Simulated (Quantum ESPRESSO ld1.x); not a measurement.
Q: These are the eigenvalues of the occupied orbitals of an atom or ion with whole-number occupations (eV). Method: Dirac Kohn-Sham, revPBE, spin-unpolarised, spherical densities, point nucleus; computed with ld1.x of Quantum ESPRESSO 7.5.

1s1/2: -116699
2s1/2: -24789.9
2p1/2: -24049.4
2p3/2: -20400.6
3s1/2: -8874.44
3p1/2: -8550.88
3p3/2: -7672.17
3d3/2: -7181.20
3d5/2: -6998.28
4s1/2: -4432.91

Which element is it, and in what charge state? The configuration may be excited. Open shells, if any, fill j = l - 1/2 first.

A: Z = 91, protactinium, charge +62: Pa62+ in [Ar] 3d10 4s1. The list shows which subshells hold electrons but not how many an open one holds; the 1s level, -4288.6 hartree, gives Z - s = 92.6 by -(Z - s)^2/2, which with screening and relativity narrows Z to a few neighbours, and the depths of the outer levels then fix element, charge and occupations together.

The calculation behind this needed 1.5 s (wall time) on one thread (processor not recorded).
